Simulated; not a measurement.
Species: Lu4+. Configuration: [Xe] 4f13. Method: scalar-relativistic Kohn-Sham, Wu-Cohen GGA, spin-polarised, spherical densities, finite nucleus; open shells are filled with parallel spins first (spin-orbit coupling, left out, can overturn this in heavy ions); Fermi nuclear charge, rms radius 5.37 fm; computed with a radial shooting solver on a logarithmic mesh with Libxc functionals.

Unscreened Slater integrals over Kohn-Sham orbitals (cm^-1). They are taken over the spin-up orbitals.

integral,value
"F0(4f,4f)",298810
"F2(4f,4f)",142080
"F4(4f,4f)",89144
"F6(4f,4f)",64132
"F0(4f,5p)",180990
"F2(4f,5p)",59981
"G2(4f,5p)",28957
"G4(4f,5p)",22810
"F0(4f,5s)",203150
"G3(4f,5s)",34965
"F0(5p,5p)",149580
"F2(5p,5p)",81000
"F0(5p,5s)",159660
"G1(5p,5s)",106890
"F0(5s,5s)",172820

Derived for the open shells (J is the average intra-shell exchange parameter used in DFT+U). 4f: F4/F2 = 0.627, F6/F2 = 0.451, J = (286 F2 + 195 F4 + 250 F6)/6435 = 11510 cm^-1.

Timing: the calculation behind this took 0.23 s on one thread (processor not recorded).
